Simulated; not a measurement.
Reactions of `BOC[SiH2]C`.

Isolated molecules relaxed with PBE0-D4/def2-TZVP; ΔE leaves out vibrations. CCSD(T)/CBS is the MP2 limit (def2-TZVPP, def2-QZVPP) plus CCSD(T) − MP2 in def2-TZVPP, frozen cores. This one scheme is used for every species. DFT in def2-TZVPP. For Ga outer-core shells are correlated without core-valence functions, which leaves a few kJ/mol of doubt a bond. Scalar relativity is left out up to krypton. One conformer a species, not always the lowest.

```
                                                   reaction  ωB97X-V (kcal/mol)  B2PLYP (kcal/mol)
    `BOC[SiH2]C` + `CN[SiH3]` → `C[SiH2]N(C)[SiH3]` + `BOC`               -17.0              -17.1
                      `BOC[SiH2]C` + H₂ → `BOC` + `C[SiH3]`                -8.8              -10.1
                    `BOC[SiH2]C` + H₂O → `C[SiH2]O` + `BOC`               -25.4              -26.9
`BOC[SiH2]C` + `N[PH][AlH2]` → `C[SiH2]N[PH][AlH2]` + `BOC`               -16.9              -17.6
                    `BOC[SiH2]C` + NH₃ → `C[SiH2]N` + `BOC`               -14.4              -15.5
          `BOC[SiH2]C` + `[GaH3]` → `C[SiH2][GaH2]` + `BOC`                -6.1               -7.0
                  `BOC[SiH2]C` + `SS` → `C[SiH2]CSS` + `BO`               -14.0              -14.0
        `BOC[SiH2]C` + `BC(=O)O` → `BC(=O)OC` + `BOC[SiH3]`                19.7               19.8
`BOC[SiH2]C` + `C[SiH](S)Cl` → `C[SiH2]S[SiH](C)Cl` + `BOC`               -20.2              -19.6
      `BOC[SiH2]C` + `CCB(F)F` → `CC(C)B(F)F` + `BOC[SiH3]`                11.6               12.2
```

**Question.** Give the CCSD(T)/CBS values in the same order. (Best estimate.)

**Answer.** Computed: -17.9, -8.2, -24.7, -17.6, -14.3, -7.3, -15.9, 20.8, -21.0, 11.8 kcal/mol.

Largest T1 diagnostic: 0.019, for `BC(=O)O`.

Wall-clock times of runs on species here (2 to 16 atoms): PBE0-D4/def2-TZVPP single point (24 runs), 0.05 to 7.5 s each on 2 to 4 threads, plus one NVIDIA H100 GPU for 2 of the runs; PBE0-D4/def2-TZVP vibrational analysis (22 runs), 0.15 s to 4.6 min each on 2 to 4 threads, plus one NVIDIA H100 GPU for one of the runs. They ran on various AMD EPYC, Arm Neoverse and Intel Xeon processors (where recorded). Some hosts and some GPUs were shared with other jobs. The program was a development build.
